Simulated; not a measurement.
Pt3+, configuration [Xe] 4f14 5d7. Method: Dirac Kohn-Sham, Wu-Cohen GGA, spin-unpolarised, spherical densities, finite nucleus; open shells fill j = l - 1/2 first; Fermi nuclear charge, rms radius 5.427 fm; computed with a radial shooting solver on a logarithmic mesh with Libxc functionals.

X-ray form factor f0, the Fourier transform of the density (f0(0) = 75):

| sin(theta)/lambda (1/angstrom) | f0 (electrons) |
|---|---|
| 0.05 | 74.321 |
| 0.1 | 72.397 |
| 0.15 | 69.523 |
| 0.2 | 66.072 |
| 0.25 | 62.387 |
| 0.3 | 58.723 |
| 0.4 | 51.999 |
| 0.5 | 46.322 |
| 0.6 | 41.561 |
| 0.8 | 33.907 |
| 1 | 27.922 |
| 1.25 | 22.357 |
| 1.5 | 18.653 |
| 2 | 14.598 |

The run behind this took 0.21 s of wall time on one thread (processor not recorded).
